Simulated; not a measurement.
Values are calculated unless marked as measured or tabulated.
Bh2.75+, 104.25 electrons, occupied as [Rn] 5f14 7s(up 0.5, down 0.5) 6d(up 2, down 1.25) (fractional occupations, a model configuration).

Code: a radial shooting solver on a logarithmic mesh with Libxc functionals. Model: scalar-relativistic Kohn-Sham, BLYP, spin-polarised, spherical densities, finite nucleus; Fermi nuclear charge, rms radius 5.97 fm (estimated from 0.836 A^(1/3) + 0.57 fm).

Energy parts (eV):
part                       energy
total                 -1128718.57
kinetic                1439604.64
electron-nucleus      -2956590.97
Hartree                 405295.93
exchange-correlation    -17028.16

Orbitals (lengths in bohr, moments of r in powers of bohr; <r^-3> diverges for s and p1/2; r(max) is where P^2 peaks; r(90%) holds 90 % of the orbital's charge):
| orbital | occ. | eigenvalue (eV) | <r^-3> | r(max) | r(90%) |
|---|---|---|---|---|---|
| 1s down | 1 | -169904.2 | - | 0.005940 | 0.0202 |
| 1s up | 1 | -169904.2 | - | 0.005940 | 0.0202 |
| 2s up | 1 | -33847.49 | - | 0.03747 | 0.0707 |
| 2s down | 1 | -33847.47 | - | 0.03747 | 0.0707 |
| 2p up | 3 | -26241.49 | 93260 | 0.03389 | 0.0725 |
| 2p down | 3 | -26241.47 | 93260 | 0.03389 | 0.0725 |
| 3s up | 1 | -8968.219 | - | 0.1077 | 0.172 |
| 3s down | 1 | -8968.213 | - | 0.1077 | 0.172 |
| 3p up | 3 | -6923.594 | 24060 | 0.1147 | 0.187 |
| 3p down | 3 | -6923.587 | 24060 | 0.1147 | 0.187 |
| 3d up | 5 | -5556.700 | 2257 | 0.09466 | 0.177 |
| 3d down | 5 | -5556.686 | 2257 | 0.09466 | 0.177 |
| 4s up | 1 | -2508.054 | - | 0.2386 | 0.356 |
| 4s down | 1 | -2508.037 | - | 0.2386 | 0.356 |
| 4p up | 3 | -1844.977 | 6833 | 0.2632 | 0.397 |
| 4p down | 3 | -1844.962 | 6833 | 0.2632 | 0.397 |
| 4d up | 5 | -1324.229 | 600.5 | 0.2657 | 0.419 |
| 4d down | 5 | -1324.210 | 600.5 | 0.2657 | 0.419 |
| 4f up | 7 | -822.1952 | 140.4 | 0.2250 | 0.415 |
| 4f down | 7 | -822.1779 | 140.4 | 0.2250 | 0.415 |
| 5s up | 1 | -635.6797 | - | 0.4789 | 0.698 |
| 5s down | 1 | -635.6377 | - | 0.4789 | 0.698 |
| 5p up | 3 | -418.1992 | 1875 | 0.5430 | 0.807 |
| 5p down | 3 | -418.1627 | 1875 | 0.5430 | 0.807 |
| 5d up | 5 | -233.2627 | 142.2 | 0.6001 | 0.938 |
| 5d down | 5 | -233.2268 | 142.2 | 0.6001 | 0.938 |
| 6s up | 1 | -125.2211 | - | 0.9746 | 1.48 |
| 6s down | 1 | -125.0300 | - | 0.9742 | 1.48 |
| 6p up | 3 | -71.1406 | 328.1 | 1.186 | 1.89 |
| 6p down | 3 | -70.7815 | 329.8 | 1.184 | 1.88 |
| 5f up | 7 | -63.8576 | 21.58 | 0.6858 | 1.27 |
| 5f down | 7 | -63.7638 | 21.62 | 0.6857 | 1.27 |
| 7s up | 0.5 | -29.9257 | - | 2.252 | 3.52 |
| 6d up | 2 | -29.6530 | 13.80 | 1.595 | 2.82 |
| 7s down | 0.5 | -29.5509 | - | 2.257 | 3.54 |
| 6d down | 1.25 | -29.1890 | 13.80 | 1.593 | 2.83 |

The highest occupied level is 6d down at -29.189 eV. The spin density at the nucleus is -13.26 e/bohr^3 (1s -0.09, 2s -1.38, 3s 0.51, 4s 0.86, 5s 0.11, 6s -23.37, 7s 10.10). The density falls to 0.001 e/bohr^3 at r = 3.87 bohr. Spin moment in Bohr magnetons: 0.75.

The calculation behind this took 0.31 s (wall time) on one thread (processor not recorded).
